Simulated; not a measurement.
Born–Oppenheimer molecular dynamics of CH5F2NOSi (11 atoms, charge 0, multiplicity 1). It starts at the highest image of a converged band. Of that band: Neighbouring images differ by up to 1.9 eV, so the band resolves the path poorly. A vibrational analysis at the climbing image gives one clearly imaginary mode, 1510i cm⁻¹: a first-order saddle point.

Level of theory: RKS PBE0-D4/def2-SVP.

```yaml
ensemble: NVE (velocity Verlet)
time_step: 0.5 fs
steps_asked: 200
starting_velocities_drawn_for: 100 K
seed: 4227
```

First frame:

```xyz
11
Properties=species:S:1:pos:R:3
N 0.089 -1.656 0.549
C 0.947 -0.319 0.273
F 1.819 -0.675 -0.727
Si -0.153 1.124 -0.012
O -0.732 1.288 -1.556
F -1.419 0.738 0.965
H 0.194 -2.343 -0.198
H -0.874 -1.446 0.815
H 0.895 -1.335 1.270
H 0.386 2.425 0.461
H -1.086 2.142 -1.821
```

Task: How far do the bonds stretch over the last three quarters of this one trajectory? (Pairs bonded in most of those frames.)

Result: 
```csv
bond,mean (Å),spread (Å),shortest,longest
N1–C2,1.471,0.075,1.35,1.63
N1–H7,1.023,0.013,0.99,1.05
N1–H8,1.025,0.011,1.00,1.05
C2–F3,1.373,0.031,1.31,1.45
C2–Si4,1.924,0.061,1.82,2.04
Si4–O5,1.645,0.014,1.62,1.67
Si4–F6,1.634,0.015,1.61,1.66
Si4–H10,1.493,0.031,1.44,1.55
O5–H11,0.962,0.003,0.95,0.97
```

Mean temperature of the second half: 1363 K. The conserved energy stayed within 2.3 meV per atom of its start (net change 0.69 meV per atom), so there is no drift, though single steps change it by up to 26 meV in the whole system, a sign of fast motions only just resolved. The system heated up, since it started high on the potential surface and ran downhill. A run of 0.1 ps of so small a system gives no equilibrium averages. The orbitals stay closed-shell, which can raise the energy where a bond breaks towards radicals; this wasn't checked here.

The run took 9.2 min on 2 threads of Arm Neoverse V2, with other jobs on the host, peak memory 0.26 GiB.
